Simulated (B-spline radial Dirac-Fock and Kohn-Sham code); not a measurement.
How the binding energies of Po⁴⁰⁺ add up

System: the Po⁴⁰⁺ ion, configuration [Kr] 4d8; nuclear rms radius 5.5628 fm (A = 209).

The run's input, task.json:

```json
{"items": [{
  "Z": 84,
  "q": 40,
  "cfg": [[1, 0, 2], [2, 0, 2], [2, 1, 6], [3, 0, 2], [3, 1, 6], [3, 2, 10], [4, 0, 2], [4, 1, 6], [4, 2, 8]],
  "A": 209,
  "rrms": 5.5628,
  "do": ["binding"]
}]}
```

Command: `python xray_run.py task.json out`

Level of theory: relaxed Dirac-Fock hole states (ΔSCF) with Breit and QED corrections and a finite nucleus; a radial finite-basis atomic code. Electron correlation is not included. Energies are counted from the vacuum level. Not every subshell is listed.

All terms are in eV, carry their sign (relaxation lowers the binding energy) and add up to the binding energy; ⟨r⟩ is the mean radius of the orbital in the initial state.

| subshell | −ε (Koopmans) | relaxation | Breit | QED | binding energy | ⟨r⟩ (bohr) |
| --- | --- | --- | --- | --- | --- | --- |
| K (1s) | 95480.1 | -68.84 | -351.99 | -185.84 | 94873.4 | 0.016 |
| L1 (2s) | 18820.3 | -30.44 | -42.54 | -29.04 | 18718.3 | 0.065 |
| L2 (2p1/2) | 18127.5 | -35.53 | -69.66 | -1.14 | 18021.1 | 0.053 |
| L3 (2p3/2) | 15668.6 | -31.09 | -40.11 | -3.39 | 15594.0 | 0.062 |
| M1 (3s) | 5938.7 | -9.15 | -8.69 | -6.92 | 5914.0 | 0.167 |
| M2 (3p1/2) | 5630.1 | -10.16 | -14.27 | -0.46 | 5605.3 | 0.157 |
| M3 (3p3/2) | 5061.1 | -8.66 | -7.87 | -0.90 | 5043.7 | 0.173 |
| N1 (4s) | 2557.6 | -1.57 | -2.57 | -2.09 | 2551.3 | 0.345 |
| N2 (4p1/2) | 2417.6 | -1.68 | -4.13 | -0.13 | 2411.7 | 0.342 |
| N3 (4p3/2) | 2245.5 | -1.40 | -2.22 | -0.27 | 2241.6 | 0.367 |
| N4,5 (4d) | 2005.1 | -1.51 | -1.32 | 0.09 | 2002.3 | 0.364 |

For the deepest level, K (1s), the Breit terms make up -0.371 % of the binding energy, QED -0.196 % and orbital relaxation -0.073 %.

Spin-orbit splittings: 2p 2427.2 eV, 3p 561.5 eV, 4p 170.1 eV.

Going to the tabulated ground configuration of the next ion removes an electron from N4,5 (4d), computed at 2002.3 eV. NIST lists 1986 ± 4 eV as the ionisation energy of this species (theoretical), -16.32 eV from the computed value. Where a p, d or f shell is open in either ion the computed value averages over both j values and all terms, while the table refers to the lowest levels; that difference holds spin-orbit splitting (largest in heavy or highly charged ions), term energies where several electrons share open shells, and correlation, and it can reach 10 % or more.
